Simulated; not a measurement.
Bond length: PBE against PBE0 for 11 species with C–C bonds (Å; each level at its own relaxed geometries; where no basis is named, def2-TZVP; DFT functionals carry a dispersion term only where D3 is named).

| species | quantity | PBE |
|---|---|---|
| C2H5AlO (SMILES C=[CH][AlH][OH]), singlet | mean C–C bond | 1.345 |
| C2H10OSi2 (SMILES OCC([SiH3])[SiH3]), singlet | mean C–C bond | 1.526 |
| C2H7ClSi (SMILES C[C@@H]([SiH3])Cl), singlet | mean C–C bond | 1.522 |
| C3H10Ge (SMILES C[CH2][GeH2][CH3]), singlet | mean C–C bond | 1.531 |
| C2H4Ga2 (SMILES [GaH2][C]#[C][GaH2]), singlet | mean C–C bond | 1.235 |
| C5H10Si (SMILES C#C[Si](C)(C)C), singlet | mean C–C bond | 1.219 |
| C2H8Cl2Si2 (SMILES [SiH3]C([SiH3])C(Cl)Cl), singlet | mean C–C bond | 1.516 |
| C2H8OSi (SMILES CC[SiH2]O), singlet | mean C–C bond | 1.536 |
| C3H6Si3, bonds 1 C–C, 3 C–H, 5 C–Si, 3 H–Si, 1 Si–Si (Cs), singlet | mean C–C bond | 1.387 |
| C2H6Ge (SMILES C=[CH][GeH3]), singlet | mean C–C bond | 1.337 |
| C2H8Ge2 (SMILES [GeH3]/[CH]=[CH]/[GeH3]), singlet | mean C–C bond | 1.341 |

Question: In which direction, and by how much, should these PBE values differ from PBE0?

Answer: Over these rows PBE lies above PBE0 in 11 and below it in 0. Mean signed difference +0.010 Å (median +0.009), mean absolute 0.010 Å. Range: +0.006 (C2H8Cl2Si2 (SMILES [SiH3]C([SiH3])C(Cl)Cl), singlet) to +0.017 (C3H6Si3, bonds 1 C–C, 3 C–H, 5 C–Si, 3 H–Si, 1 Si–Si (Cs), singlet); nearest: C2H8Cl2Si2 (SMILES [SiH3]C([SiH3])C(Cl)Cl), singlet.

| species | quantity | PBE | PBE0 | PBE − PBE0 |
|---|---|---|---|---|
| C2H5AlO (SMILES C=[CH][AlH][OH]), singlet | mean C–C bond | 1.345 | 1.336 | +0.010 |
| C2H10OSi2 (SMILES OCC([SiH3])[SiH3]), singlet | mean C–C bond | 1.526 | 1.518 | +0.008 |
| C2H7ClSi (SMILES C[C@@H]([SiH3])Cl), singlet | mean C–C bond | 1.522 | 1.514 | +0.007 |
| C3H10Ge (SMILES C[CH2][GeH2][CH3]), singlet | mean C–C bond | 1.531 | 1.523 | +0.008 |
| C2H4Ga2 (SMILES [GaH2][C]#[C][GaH2]), singlet | mean C–C bond | 1.235 | 1.223 | +0.013 |
| C5H10Si (SMILES C#C[Si](C)(C)C), singlet | mean C–C bond | 1.219 | 1.207 | +0.012 |
| C2H8Cl2Si2 (SMILES [SiH3]C([SiH3])C(Cl)Cl), singlet | mean C–C bond | 1.516 | 1.510 | +0.006 |
| C2H8OSi (SMILES CC[SiH2]O), singlet | mean C–C bond | 1.536 | 1.527 | +0.009 |
| C3H6Si3, bonds 1 C–C, 3 C–H, 5 C–Si, 3 H–Si, 1 Si–Si (Cs), singlet | mean C–C bond | 1.387 | 1.369 | +0.017 |
| C2H6Ge (SMILES C=[CH][GeH3]), singlet | mean C–C bond | 1.337 | 1.328 | +0.010 |
| C2H8Ge2 (SMILES [GeH3]/[CH]=[CH]/[GeH3]), singlet | mean C–C bond | 1.341 | 1.332 | +0.009 |

PBE0 is itself an approximate functional, so these are differences between two approximations. How the rows were picked: each rests on the lowest structure that PBE0 found for a species, here main-group singlets alone whose bonds of this kind lie within 0.06 Å of each other, and only if it has the bonds drawn (isomer and cluster sets apart). 67 such values of this class stand on points that pass the checks (modes over 15 cm⁻¹, clear bonding, no singlet with degenerate open orbitals and, where defined, T1 under 0.022 for singlets or 0.03 for open shells and <S²> within 0.1 of the pure value); species with a large T1 in CCSD(T) are not taken. For 66 of them PBE reaches like points (same bonds, angles within 12°, torsions within 30°, angle sums at three-coordinate atoms within 8°) that pass too; the other 1 are left out, so the spread may be understated. These 11, one a species, are a random draw from those not tabulated elsewhere. Differences are taken before rounding.

C2H5AlO (SMILES C=[CH][AlH][OH]), singlet: The multiplicity was held at 1; other spin states were not compared, and one may lie lower.
